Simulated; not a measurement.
Species: Th24+. Configuration: [Kr] 4d10 4f14 5s2 5p4.

All-electron calculation, Dirac Kohn-Sham, PBE, spin-unpolarised, spherical densities, point nucleus; open shells are shared between the two j in proportion to 2j + 1. Program: a radial shooting solver on a logarithmic mesh with Libxc functionals.

Energy parts (Ry):
| part | energy |
|---|---|
| total | -52622.0987 |
| kinetic | 63915.5586 |
| electron-nucleus | -132422.8991 |
| Hartree | 16759.3863 |
| exchange-correlation | -874.1445 |

Orbitals (lengths in bohr, moments of r in powers of bohr; <r^-3> diverges for s and p1/2; r(max) is where P^2 peaks; r(90%) holds 90 % of the orbital's charge):
orbital     occ.  eigenvalue (Ry)  r(90%)    r(max)  <r^-3>  small-component weight
1s1/2          2        -8115.460  0.0260  0.008434       -                1.21e-01
2s1/2          2        -1538.635  0.0923   0.05015       -                2.85e-02
2p1/2          2        -1483.952  0.0801   0.03601       -                2.86e-02
2p3/2          4        -1231.376  0.0933   0.04468   32640                2.43e-02
3s1/2          2        -417.1523   0.224    0.1414       -                9.75e-03
3p1/2          2        -392.4217   0.216    0.1310       -                9.69e-03
3p3/2          4        -334.4467   0.241    0.1483    8036                8.46e-03
3d3/2          4        -295.1901   0.216    0.1142    1428                8.35e-03
3d5/2          6        -283.2795   0.223    0.1188    1113                8.04e-03
4s1/2          2        -135.5677   0.472    0.3145       -                3.53e-03
4p1/2          2        -124.4905   0.476    0.3107       -                3.43e-03
4p3/2          4        -109.3607   0.524    0.3441    2123                2.97e-03
4d3/2          4        -91.66338   0.532    0.3318   353.7                2.77e-03
4d5/2          6        -88.83478   0.547    0.3414   269.0                2.65e-03
4f5/2          6        -65.60921   0.552    0.2908   66.38                2.33e-03
4f7/2          8        -64.86989   0.559    0.2950   62.39                2.28e-03
5s1/2          2        -58.84714   0.915    0.6392       -                1.29e-03
5p1/2    1.33333        -54.31339   0.945    0.6540       -                1.22e-03
5p3/2    2.66667        -49.99568    1.02    0.7125   623.2                1.09e-03

The highest occupied level is 5p3/2 at -680.23 eV. The density falls to 0.001 e/bohr^3 at r = 1.57 bohr. For comparison, the ionisation energy in NIST's Atomic Spectra Database is 720 eV (theoretical). In exact Kohn-Sham theory the highest level is minus the ionisation energy, but local and semilocal functionals leave it too shallow, through self-interaction and a potential that decays too fast; potentials with the right tail come closer. Summed over all electrons, <r^2> = 8.449 bohr^2, which gives a Langevin (diamagnetic) susceptibility term of -6.69 x 10^-6 cm^3/mol.

Beside tabulated values, note that spin-unpolarised runs miss the spin-polarisation part of the exchange energy of open shells.

Cost: the calculation behind this took 0.14 s of wall time on one thread (processor not recorded).
